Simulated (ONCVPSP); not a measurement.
# Ag (Z = 47): ONCV pseudisation with LDA (Perdew-Wang 92), scalar-relativistic reference atom.

Input for ONCVPSP 4.0.1:

```
# ATOM AND REFERENCE CONFIGURATION
# atsym  z   nc   nv     iexc    psfile
  Ag 47.00    6    5  -001012      upf
#
#   n    l    f
    1    0    2.00
    2    0    2.00
    2    1    6.00
    3    0    2.00
    3    1    6.00
    3    2   10.00
    4    0    2.00
    4    1    6.00
    4    2   10.00
    5    0    0.75
    5    1    0.25
#
# PSEUDOPOTENTIAL AND OPTIMIZATION
# lmax
    2
#
#   l,   rc,      ep,       ncon, nbas, qcut
    0    1.35    0.00    5   10    8.20
    1    1.90    0.00    4    7    8.50
    2    2.00    0.00    4    9    7.20
#
# LOCAL POTENTIAL
# lloc, lpopt,  rc(5),   dvloc0
    4    5    1.10    3.00
#
# VANDERBILT-KLEINMAN-BYLANDER PROJECTORs
# l, nproj, debl
    0    3    2.80
    1    2    1.20
    2    1    3.80
#
# MODEL CORE CHARGE
# icmod, fcfact, rcfact
    3    4.75    1.05
#
# LOG DERIVATIVE ANALYSIS
# epsh1, epsh2, depsh
   -5.00    5.00    0.04
#
# OUTPUT GRID
# rlmax, drl
    6.00    0.01
#
# TEST CONFIGURATIONS
# ncnf
    4
# nvcnf
#   n    l    f
    5
    4    0    2.00
    4    1    6.00
    4    2   10.00
    5    0    1.00
    5    1    0.00
#
    5
    4    0    2.00
    4    1    6.00
    4    2   10.00
    5    0    0.00
    5    1    0.00
#
    5
    4    0    2.00
    4    1    6.00
    4    2    9.00
    5    0    0.00
    5    1    0.00
#
    5
    4    0    2.00
    4    1    6.00
    4    2    9.00
    5    0    2.00
    5    1    0.00
#
```

Command:

```bash
oncvpsp.x < Ag.dat > Ag.out
```

Output (shortened: citation, most of the input echo, consistency checks and plot data are left out):

```
ONCVPSP  (Optimized Norm-Conservinng Vanderbilt PSeudopotential)
scalar-relativistic version 4.0.1

#   n    l    f        energy (Ha)
    1    0    2.00    -9.2974015E+02
    2    0    2.00    -1.3694089E+02
    2    1    6.00    -1.2291535E+02
    3    0    2.00    -2.5103226E+01
    3    1    6.00    -2.0496404E+01
    3    2   10.00    -1.3208286E+01
    4    0    2.00    -3.5139750E+00
    4    1    6.00    -2.1760811E+00
    4    2   10.00    -3.0124839E-01
    5    0    0.75    -1.8728066E-01
    5    1    0.25    -4.3036455E-02

Reference configufation results
  iterations    30
  all-electron total energy (Ha)   -5.31109866D+03

Begin loop to  construct optimized pseudo wave functions
and semi-local pseudopoentials for all angular momenta

   Wellstate for l =  0  n =  6
     eigenvalue =   2.6127
     asymptotic potential =   3.1127
     half-point radius =  2.5576

Calculating optimized projector #   1

 for l=   0

    Fraction of norm inside rc  0.911791
    Optimizing pswf for qcut=   8.19 a_B^-1,  ecut=  33.56 Ha
    Residual kinetic energy error=  2.36D-04 Ha

    Energy error per electron        Cutoff
         Ha          eV             Ha
         0.01000     0.27211       23.95
         0.00100     0.02721       29.72
         0.00010     0.00272       64.61
         0.00001     0.00027      159.72

Calculating optimized projector #   2

 for l=   0

    Fraction of norm inside rc  0.035639
    Optimizing pswf for qcut=   8.19 a_B^-1,  ecut=  33.56 Ha
    Residual kinetic energy error=  5.61D-05 Ha

    Energy error per electron        Cutoff
         Ha          eV             Ha
         0.01000     0.27211       17.93
         0.00100     0.02721       26.16
         0.00010     0.00272       32.06
         0.00001     0.00027       62.59

Calculating optimized projector #   3

 for l=   0

    Fraction of norm inside rc  0.081030
    Optimizing pswf for qcut=   8.19 a_B^-1,  ecut=  33.56 Ha
    Residual kinetic energy error=  3.51D-04 Ha

    Energy error per electron        Cutoff
         Ha          eV             Ha
         0.01000     0.27211       23.61
         0.00100     0.02721       30.75
         0.00010     0.00272       45.37
         0.00001     0.00027       83.05

Calculating optimized projector #   1

 for l=   1

    Fraction of norm inside rc  0.978862
    Optimizing pswf for qcut=   8.51 a_B^-1,  ecut=  36.19 Ha
    Residual kinetic energy error=  1.05D-08 Ha

    Energy error per electron        Cutoff
         Ha          eV             Ha
         0.01000     0.27211       16.01
         0.00100     0.02721       20.58
         0.00010     0.00272       24.65
         0.00001     0.00027       28.07

Calculating optimized projector #   2

 for l=   1

    Fraction of norm inside rc  0.028619
    Optimizing pswf for qcut=   8.51 a_B^-1,  ecut=  36.19 Ha
    Residual kinetic energy error=  1.17D-09 Ha

    Energy error per electron        Cutoff
         Ha          eV             Ha
         0.01000     0.27211        8.90
         0.00100     0.02721       14.06
         0.00010     0.00272       18.60
         0.00001     0.00027       22.37

Calculating optimized projector #   1

 for l=   2

    Fraction of norm inside rc  0.837771
    Optimizing pswf for qcut=   7.21 a_B^-1,  ecut=  25.98 Ha
    Residual kinetic energy error=  1.16D-05 Ha

    Energy error per electron        Cutoff
         Ha          eV             Ha
         0.01000     0.27211       17.17
         0.00100     0.02721       20.77
         0.00010     0.00272       23.41
         0.00001     0.00027       27.77

Construct Vanderbilt / Kleinmman-Bylander projectors

B matrix Hermiticity error, ll=   0
   1   2    4.0781E-04
   1   3   -1.0369E-03
   2   3    1.4144E-04

  Orthonormal projector coefficients  2.3893E+01  6.5098E+00  1.3661E+00

B matrix Hermiticity error, ll=   1
   1   2    1.2818E-04

  Orthonormal projector coefficients  4.5393E+00  5.4294E-01

Model core correction analysis
  based on d2Exc/dn_idn_j

d2excae - all-electron derivatives

   -3.119352D-02   -2.836373D-02   -1.824173D-02   -1.746534D-03
   -5.412385D-04
   -2.836383D-02   -2.676635D-02   -1.878312D-02   -2.254722D-03
   -6.377269D-04
   -1.824190D-02   -1.878321D-02   -1.782668D-02   -7.760205D-03
   -3.057047D-03
   -1.746538D-03   -2.254661D-03   -7.757886D-03   -2.816278D-02
   -2.314616D-02
   -5.412468D-04   -6.377250D-04   -3.053943D-03   -2.304209D-02
   -4.091118D-02

d2excps - pseudofunction derivatives with no core correction

   -3.970249D-02   -3.556926D-02   -1.936529D-02   -2.338847D-03
   -7.295583D-04
   -3.556959D-02   -3.260592D-02   -1.977122D-02   -2.774533D-03
   -8.019560D-04
   -1.936557D-02   -1.977136D-02   -1.946937D-02   -7.826772D-03
   -3.067559D-03
   -2.338913D-03   -2.774505D-03   -7.824456D-03   -2.819641D-02
   -2.315863D-02
   -7.295848D-04   -8.019645D-04   -3.064456D-03   -2.305457D-02
   -4.091476D-02

rms 2nd derivative error    2.959052E-03

rmatch, rhocmatch    0.6151   24.5105

Teter function model core charge with specified parameters

d2excps - pseudofunction derivatives with core correction

   -3.550516D-02   -3.225505D-02   -1.880163D-02   -2.029321D-03
   -6.377579D-04
   -3.225522D-02   -2.991573D-02   -1.929740D-02   -2.531817D-03
   -7.278292D-04
   -1.880183D-02   -1.929749D-02   -1.936297D-02   -7.787920D-03
   -3.055091D-03
   -2.029342D-03   -2.531767D-03   -7.785603D-03   -2.817331D-02
   -2.315184D-02
   -6.377717D-04   -7.278308D-04   -3.051988D-03   -2.304778D-02
   -4.091271D-02

rms 2nd derivative error    1.583167E-03

Pseudoatom total energy -145.586196

Diagnostic tests using Vanderbilt-Kleinman-Bylander pseudopotentials
  1 or more projectors used as specified by nproj input data

   l    rcore       rmatch      e in        delta e   norm test  slope test

   0   1.3548907   1.3960281  -3.5139750   0.0000111   1.0002281   1.0002270
   0   1.3548907   1.3960281  -0.1872807   0.0000075   1.0000712   1.0000555
   0   1.3548907   1.3960281   2.6127193   0.0001395   1.0004272   1.0004272

   1   1.9054132   1.9632656  -2.1760811   0.0000035   1.0001843   1.0001744
   1   1.9054132   1.9632656  -0.0430365   0.0000012   1.0000296   1.0000225

   2   2.0108098   2.0718623  -0.3012484  -0.0000015   0.9999974   1.0000044

 Testing for bound ghosts
   n   l    E NL Schr. Eq   E Basis Diag.   E Cutoff

   1   0       -3.513964       -3.513962    305.07
   2   0       -0.187273       -0.041528    305.07

   2   1       -2.176078       -2.176066     62.02
   3   1       -0.043035        0.039254     62.02

   3   2       -0.301250       -0.300899     85.37

 Testing for highly-localized positive-energy ghosts
       l    <radius>/rc     E Basis Diag.   E Cutoff

       0        0.579453       23.386259    305.07  WARNING - GHOST(+)

Test configuration 0

   n   l     f        eae           eps        diff
   1   0  2.0000 -929.74014946
   2   0  2.0000 -136.94089418
   2   1  6.0000 -122.91534741
   3   0  2.0000  -25.10322583
   3   1  6.0000  -20.49640436
   3   2 10.0000  -13.20828561
   4   0  2.0000   -3.51397499   -3.51396386    1.11D-05
   4   1  6.0000   -2.17608110   -2.17607759    3.51D-06
   4   2 10.0000   -0.30124839   -0.30124991   -1.52D-06
   5   0  0.7500   -0.18728066   -0.18727320    7.46D-06
   5   1  0.2500   -0.04303645   -0.04303522    1.24D-06

    Total energies and differences
      AE_ref= -5.31109866D+03  AE_tst= -5.31109866D+03  dif=  0.00D+00
      PS_ref= -1.45586196D+02  PS_tst= -1.45586196D+02  dif= -3.98D-13
      PSP excitation error=  3.98D-13

Test configuration 1

   n   l     f        eae           eps        diff
   1   0  2.0000 -929.72048469
   2   0  2.0000 -136.92179388
   2   1  6.0000 -122.89622508
   3   0  2.0000  -25.08385601
   3   1  6.0000  -20.47703880
   3   2 10.0000  -13.18897965
   4   0  2.0000   -3.49403696   -3.49388047    1.56D-04
   4   1  6.0000   -2.15600385   -2.15591647    8.74D-05
   4   2 10.0000   -0.28158025   -0.28154130    3.89D-05
   5   0  1.0000   -0.17319693   -0.17320716   -1.02D-05

    Total energies and differences
      AE_ref= -5.31109866D+03  AE_tst= -5.31113439D+03  dif= -3.57D-02
      PS_ref= -1.45586196D+02  PS_tst= -1.45621935D+02  dif= -3.57D-02
      PSP excitation error=  5.76D-06

Test configuration 2

   n   l     f        eae           eps        diff
   1   0  2.0000 -930.02389455
   2   0  2.0000 -137.22101923
   2   1  6.0000 -123.19570695
   3   0  2.0000  -25.38463452
   3   1  6.0000  -20.77780404
   3   2 10.0000  -13.48933879
   4   0  2.0000   -3.79864241   -3.79953421   -8.92D-04
   4   1  6.0000   -2.46169618   -2.46223525   -5.39D-04
   4   2 10.0000   -0.58504281   -0.58529503   -2.52D-04

    Total energies and differences
      AE_ref= -5.31109866D+03  AE_tst= -5.31083690D+03  dif=  2.62D-01
      PS_ref= -1.45586196D+02  PS_tst= -1.45324443D+02  dif=  2.62D-01
      PSP excitation error=  1.02D-05

Test configuration 3

psatom: WARNING lschvkbb convergence error n,l,iter=   3   1   3
ea(ii),et,emin,emax -4.303522E-02 -4.733874E-02 -4.733874E-02 -4.733874E-02
run_config: WARNING for fully non-local PS atom, stg. 1
 WARNING no output for configuration 4

Test configuration 4

   n   l     f        eae           eps        diff
   1   0  2.0000 -929.87645814
   2   0  2.0000 -137.08631292
   2   1  6.0000 -123.06013631
   3   0  2.0000  -25.24544081
   3   1  6.0000  -20.63863751
   3   2 10.0000  -13.35140130
   4   0  2.0000   -3.64353097   -3.64174648    1.78D-03
   4   1  6.0000   -2.29988156   -2.29906780    8.14D-04
   4   2  9.0000   -0.39955999   -0.39864062    9.19D-04
   5   0  2.0000   -0.21440913   -0.21468010   -2.71D-04

    Total energies and differences
      AE_ref= -5.31109866D+03  AE_tst= -5.31098854D+03  dif=  1.10D-01
      PS_ref= -1.45586196D+02  PS_tst= -1.45476621D+02  dif=  1.10D-01
      PSP excitation error=  5.46D-04
```

The run took about 4.8 s on one core of a shared server CPU.
